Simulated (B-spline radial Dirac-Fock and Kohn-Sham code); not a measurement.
## Magnetic form factor of the 5f shell of Fm²⁺

System: the Fm²⁺ ion, [Rn] 5f12.

Level of theory: Dirac-Fock densities; a radial atomic solver. ⟨j_K⟩ is the integral of the 5f radial density with the spherical Bessel function j_K(4πsr), s = sin θ/λ.

Hund's rules give S = 1, L = 5, J = 6 for 5f12, so g = 1.167, and the dipole approximation is F = ⟨j0⟩ + C₂⟨j2⟩ with C₂ = (2 − g)/g = 0.714.

```tsv
s (Å⁻¹)	⟨j0⟩	⟨j2⟩	⟨j4⟩	⟨j6⟩	F (dipole)
0	1.0000	0.0000	0.0000	0.0000	1.0000
0.04	0.9829	0.0068	0.0000	0.0000	0.9878
0.05	0.9734	0.0105	0.0001	0.0000	0.9810
0.06	0.9620	0.0150	0.0001	0.0000	0.9728
0.07	0.9488	0.0202	0.0002	0.0000	0.9632
0.09	0.9171	0.0324	0.0006	0.0000	0.9402
0.11	0.8795	0.0465	0.0012	0.0000	0.9127
0.14	0.8139	0.0703	0.0029	0.0001	0.8641
0.17	0.7408	0.0954	0.0057	0.0003	0.8089
0.21	0.6374	0.1282	0.0114	0.0009	0.7290
0.25	0.5338	0.1572	0.0191	0.0019	0.6461
0.31	0.3890	0.1897	0.0336	0.0048	0.5244
0.38	0.2474	0.2087	0.0527	0.0102	0.3965
0.47	0.1158	0.2065	0.0759	0.0198	0.2633
0.58	0.0235	0.1765	0.0963	0.0335	0.1496
0.71	-0.0177	0.1253	0.1057	0.0486	0.0718
0.87	-0.0169	0.0663	0.0984	0.0614	0.0304
1.07	0.0057	0.0185	0.0730	0.0654	0.0189
1.32	0.0240	-0.0031	0.0383	0.0560	0.0218
```

Radial moments of the shell: ⟨r²⟩ = 1.468, ⟨r⁴⟩ = 4.697, ⟨r⁶⟩ = 30.73 in powers of bohr.

Values without a named source are computed, but for edge energies of neutral atoms, which are taken from tables.
